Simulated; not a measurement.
Q: Coulomb parameter of the 4f shell of the erbium ion Er2+ in the model configuration [Xe] 4f11 6s1, as a second difference U = [E(n + 0.5) + E(n - 0.5) - 2 E(n)] / (0.5)^2 with all orbitals relaxed. "Bare": the charge of the atom changes with n. "Screened": the 6s shell takes up the change at fixed total charge, which measures U(4f,4f) + U(6s,6s) - 2 U(4f,6s). Calculated with a radial shooting solver on a logarithmic mesh with Libxc functionals: scalar-relativistic Kohn-Sham, r2SCAN, spin-unpolarised, spherical densities, finite nucleus; meta-GGA in the generalised Kohn-Sham scheme; Fermi nuclear charge, rms radius 5.2516 fm. Estimate both.

A: U(bare) = 18.476 eV, U(screened by 6s) = 7.501 eV, against the Slater integral F0(4f,4f) = 33.127 eV with frozen orbitals.

Timing: 5 timed runs behind this took 0.12 to 0.13 s of wall time each (median 0.13 s), on one thread (processor not recorded).
